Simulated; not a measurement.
**Molecular dynamics of ClF₃Ge**

Input:

```yaml
crystal:
  periodic: [false, false, false]
  atoms:
    - { symbol: Ge, position_ang: [-0.026803, -0.046992, -0.01884] }
    - { symbol: F, position_ang: [-0.002456, -0.004503, 1.708541] }
    - { symbol: F, position_ang: [1.610033, -0.004511, -0.571276] }
    - { symbol: F, position_ang: [-0.808332, 1.391719, -0.571586] }
    - { symbol: Cl, position_ang: [-1.025142, -1.776312, -0.724938] }
basis:
  gaussian: { orbitals: def2-mTZVP }
hamiltonian:
  xc: pbe
  dispersion: d4
md:
  timestep: 2.0
  n_steps: 150
  ensemble: nvt_nose_hoover
  temperature: 1000.0
  initial_velocities: maxwell_boltzmann
  seed: 824108
  nose_hoover: { tau: 20.0, chain_length: 5 }
```

Command:

```bash
$ dft run input.yaml --threads 2 --pin off --max-ram 3072MiB --backend cpu --events-out ev --progress --plain --runs-dir out
```

It starts from a relaxed structure.

Output, in part (one step line in 3, the closing report, with atoms numbered from 0):

```
md step     0: t =     0.00 fs  T =  1000.0 K  F+E_penalty+E_count = -77178.17138491 eV  E_kin = 0.387780 eV  conserved = -77177.78360491 eV  (27 SCF iters)
md step     3: t =     6.00 fs  T =   721.0 K  F+E_penalty+E_count = -77178.05944960 eV  E_kin = 0.279588 eV  conserved = -77177.78145886 eV  (27 SCF iters)
md step     6: t =    12.00 fs  T =   417.2 K  F+E_penalty+E_count = -77177.92883671 eV  E_kin = 0.161785 eV  conserved = -77177.78008197 eV  (28 SCF iters)
md step     9: t =    18.00 fs  T =   556.7 K  F+E_penalty+E_count = -77177.95160619 eV  E_kin = 0.215880 eV  conserved = -77177.78107012 eV  (27 SCF iters)
md step    12: t =    24.00 fs  T =   942.2 K  F+E_penalty+E_count = -77178.00887369 eV  E_kin = 0.365357 eV  conserved = -77177.78242555 eV  (26 SCF iters)
md step    15: t =    30.00 fs  T =   950.2 K  F+E_penalty+E_count = -77177.85632759 eV  E_kin = 0.368462 eV  conserved = -77177.78187794 eV  (27 SCF iters)
md step    18: t =    36.00 fs  T =   382.9 K  F+E_penalty+E_count = -77177.52637594 eV  E_kin = 0.148462 eV  conserved = -77177.77465723 eV  (28 SCF iters)
md step    21: t =    42.00 fs  T =   979.1 K  F+E_penalty+E_count = -77177.69507053 eV  E_kin = 0.379692 eV  conserved = -77177.78066434 eV  (27 SCF iters)
md step    24: t =    48.00 fs  T =  1393.5 K  F+E_penalty+E_count = -77177.78818792 eV  E_kin = 0.540356 eV  conserved = -77177.78190379 eV  (26 SCF iters)
md step    27: t =    54.00 fs  T =   553.6 K  F+E_penalty+E_count = -77177.44183288 eV  E_kin = 0.214680 eV  conserved = -77177.77542481 eV  (27 SCF iters)
md step    30: t =    60.00 fs  T =   347.2 K  F+E_penalty+E_count = -77177.35058437 eV  E_kin = 0.134624 eV  conserved = -77177.77534189 eV  (28 SCF iters)
md step    33: t =    66.00 fs  T =  1048.6 K  F+E_penalty+E_count = -77177.58325067 eV  E_kin = 0.406635 eV  conserved = -77177.77801062 eV  (28 SCF iters)
md step    36: t =    72.00 fs  T =  1678.6 K  F+E_penalty+E_count = -77177.76128740 eV  E_kin = 0.650936 eV  conserved = -77177.77866959 eV  (27 SCF iters)
md step    39: t =    78.00 fs  T =  1502.0 K  F+E_penalty+E_count = -77177.68693452 eV  E_kin = 0.582458 eV  conserved = -77177.77941523 eV  (28 SCF iters)
md step    42: t =    84.00 fs  T =   874.7 K  F+E_penalty+E_count = -77177.46796067 eV  E_kin = 0.339189 eV  conserved = -77177.77255802 eV  (27 SCF iters)
md step    45: t =    90.00 fs  T =  1570.5 K  F+E_penalty+E_count = -77177.78111256 eV  E_kin = 0.608996 eV  conserved = -77177.77948972 eV  (26 SCF iters)
md step    48: t =    96.00 fs  T =  1684.8 K  F+E_penalty+E_count = -77177.96125292 eV  E_kin = 0.653328 eV  conserved = -77177.78233502 eV  (27 SCF iters)
md step    51: t =   102.00 fs  T =   650.3 K  F+E_penalty+E_count = -77177.71095360 eV  E_kin = 0.252174 eV  conserved = -77177.77766694 eV  (27 SCF iters)
md step    54: t =   108.00 fs  T =   349.0 K  F+E_penalty+E_count = -77177.64937698 eV  E_kin = 0.135322 eV  conserved = -77177.77764224 eV  (29 SCF iters)
md step    57: t =   114.00 fs  T =   658.6 K  F+E_penalty+E_count = -77177.81065978 eV  E_kin = 0.255392 eV  conserved = -77177.77979171 eV  (28 SCF iters)
md step    60: t =   120.00 fs  T =   883.0 K  F+E_penalty+E_count = -77177.93672809 eV  E_kin = 0.342410 eV  conserved = -77177.78077749 eV  (28 SCF iters)
md step    63: t =   126.00 fs  T =   751.1 K  F+E_penalty+E_count = -77177.91335350 eV  E_kin = 0.291271 eV  conserved = -77177.78095067 eV  (27 SCF iters)
md step    66: t =   132.00 fs  T =   533.6 K  F+E_penalty+E_count = -77177.83290634 eV  E_kin = 0.206923 eV  conserved = -77177.77757305 eV  (27 SCF iters)
md step    69: t =   138.00 fs  T =  1066.7 K  F+E_penalty+E_count = -77178.03031978 eV  E_kin = 0.413655 eV  conserved = -77177.78121197 eV  (27 SCF iters)
md step    72: t =   144.00 fs  T =  1366.7 K  F+E_penalty+E_count = -77178.13121199 eV  E_kin = 0.529996 eV  conserved = -77177.78261146 eV  (26 SCF iters)
md step    75: t =   150.00 fs  T =   842.1 K  F+E_penalty+E_count = -77177.93068543 eV  E_kin = 0.326532 eV  conserved = -77177.77873358 eV  (28 SCF iters)
md step    78: t =   156.00 fs  T =   627.5 K  F+E_penalty+E_count = -77177.84724894 eV  E_kin = 0.243324 eV  conserved = -77177.77871151 eV  (28 SCF iters)
md step    81: t =   162.00 fs  T =   870.4 K  F+E_penalty+E_count = -77177.91953366 eV  E_kin = 0.337518 eV  conserved = -77177.78030907 eV  (27 SCF iters)
md step    84: t =   168.00 fs  T =  1047.9 K  F+E_penalty+E_count = -77177.92339138 eV  E_kin = 0.406365 eV  conserved = -77177.78090834 eV  (27 SCF iters)
md step    87: t =   174.00 fs  T =   783.5 K  F+E_penalty+E_count = -77177.71575535 eV  E_kin = 0.303843 eV  conserved = -77177.77967972 eV  (27 SCF iters)
md step    90: t =   180.00 fs  T =   356.5 K  F+E_penalty+E_count = -77177.45971085 eV  E_kin = 0.138238 eV  conserved = -77177.77356149 eV  (27 SCF iters)
md step    93: t =   186.00 fs  T =  1346.4 K  F+E_penalty+E_count = -77177.71405033 eV  E_kin = 0.522124 eV  conserved = -77177.78094328 eV  (27 SCF iters)
md step    96: t =   192.00 fs  T =  1700.3 K  F+E_penalty+E_count = -77177.66335639 eV  E_kin = 0.659361 eV  conserved = -77177.78029987 eV  (27 SCF iters)
md step    99: t =   198.00 fs  T =   514.2 K  F+E_penalty+E_count = -77177.13956468 eV  E_kin = 0.199386 eV  conserved = -77177.76808143 eV  (27 SCF iters)
md step   102: t =   204.00 fs  T =  1029.5 K  F+E_penalty+E_count = -77177.30922904 eV  E_kin = 0.399206 eV  conserved = -77177.77566993 eV  (28 SCF iters)
md step   105: t =   210.00 fs  T =  1774.1 K  F+E_penalty+E_count = -77177.52639727 eV  E_kin = 0.687979 eV  conserved = -77177.77475175 eV  (29 SCF iters)
md step   108: t =   216.00 fs  T =  1770.3 K  F+E_penalty+E_count = -77177.52450206 eV  E_kin = 0.686479 eV  conserved = -77177.77338763 eV  (28 SCF iters)
md step   111: t =   222.00 fs  T =  1322.4 K  F+E_penalty+E_count = -77177.43547277 eV  E_kin = 0.512805 eV  conserved = -77177.77438336 eV  (29 SCF iters)
md step   114: t =   228.00 fs  T =   953.1 K  F+E_penalty+E_count = -77177.37661610 eV  E_kin = 0.369604 eV  conserved = -77177.76974985 eV  (27 SCF iters)
md step   117: t =   234.00 fs  T =  1707.4 K  F+E_penalty+E_count = -77177.80039207 eV  E_kin = 0.662097 eV  conserved = -77177.77579503 eV  (27 SCF iters)
md step   120: t =   240.00 fs  T =  1727.3 K  F+E_penalty+E_count = -77178.07858498 eV  E_kin = 0.669801 eV  conserved = -77177.78164643 eV  (26 SCF iters)
md step   123: t =   246.00 fs  T =   593.2 K  F+E_penalty+E_count = -77177.81784895 eV  E_kin = 0.230027 eV  conserved = -77177.77676794 eV  (27 SCF iters)
md step   126: t =   252.00 fs  T =   405.2 K  F+E_penalty+E_count = -77177.77687796 eV  E_kin = 0.157120 eV  conserved = -77177.77635256 eV  (27 SCF iters)
md step   129: t =   258.00 fs  T =   962.6 K  F+E_penalty+E_count = -77178.01126129 eV  E_kin = 0.373273 eV  conserved = -77177.78078960 eV  (27 SCF iters)
md step   132: t =   264.00 fs  T =   890.8 K  F+E_penalty+E_count = -77177.99206916 eV  E_kin = 0.345420 eV  conserved = -77177.77966151 eV  (26 SCF iters)
md step   135: t =   270.00 fs  T =   388.3 K  F+E_penalty+E_count = -77177.79490264 eV  E_kin = 0.150582 eV  conserved = -77177.77739321 eV  (27 SCF iters)
md step   138: t =   276.00 fs  T =   258.2 K  F+E_penalty+E_count = -77177.73281430 eV  E_kin = 0.100132 eV  conserved = -77177.77596401 eV  (27 SCF iters)
md step   141: t =   282.00 fs  T =   957.1 K  F+E_penalty+E_count = -77177.95782108 eV  E_kin = 0.371160 eV  conserved = -77177.77935323 eV  (27 SCF iters)
md step   144: t =   288.00 fs  T =  1454.8 K  F+E_penalty+E_count = -77178.04507420 eV  E_kin = 0.564127 eV  conserved = -77177.78175510 eV  (26 SCF iters)
md step   147: t =   294.00 fs  T =   719.0 K  F+E_penalty+E_count = -77177.68595364 eV  E_kin = 0.278824 eV  conserved = -77177.77405383 eV  (27 SCF iters)
md step   150: t =   300.00 fs  T =   883.3 K  F+E_penalty+E_count = -77177.70796729 eV  E_kin = 0.342508 eV  conserved = -77177.77551522 eV  (28 SCF iters)
Total energy: -77177.70799410 eV, -2836.2284558538 hartree
Atom 0 at    -0.023349    -0.025861    -0.008524 Å, force     1.973313    -0.560425    -4.966282 eV/Å
Atom 1 at     0.024794    -0.068626     1.599988 Å, force     0.047100     0.259552     4.615053 eV/Å
Atom 2 at     1.755266    -0.004013    -0.484835 Å, force    -2.259065     0.052907     0.392873 eV/Å
Atom 3 at    -0.867245     1.300685    -0.708324 Å, force     0.130737     0.425478     0.107949 eV/Å
Atom 4 at    -1.093084    -1.736719    -0.660942 Å, force     0.107915    -0.177513    -0.149594 eV/Å
Dipole moment:    -0.182350    -0.080838     0.061935 e Å
```

All steps were run. The conserved energy stayed within 3.2 meV per atom of its start (net change 1.6 meV per atom), so the integration is sound. A run of 0.3 ps of so small a system gives no equilibrium averages.

The same pairs are bonded in the first frame and the last. Pairs count as bonded within 1.25 times the sum of covalent radii (0.12 Å more for H–H).

Last frame:

```xyz
5
Properties=species:S:1:pos:R:3
Ge -0.023 -0.026 -0.009
F 0.025 -0.069 1.600
F 1.755 -0.004 -0.485
F -0.867 1.301 -0.708
Cl -1.093 -1.737 -0.661
```

The run took 3.8 min on 2 threads of Arm Neoverse V2, on a shared host, peak memory 0.14 GiB.
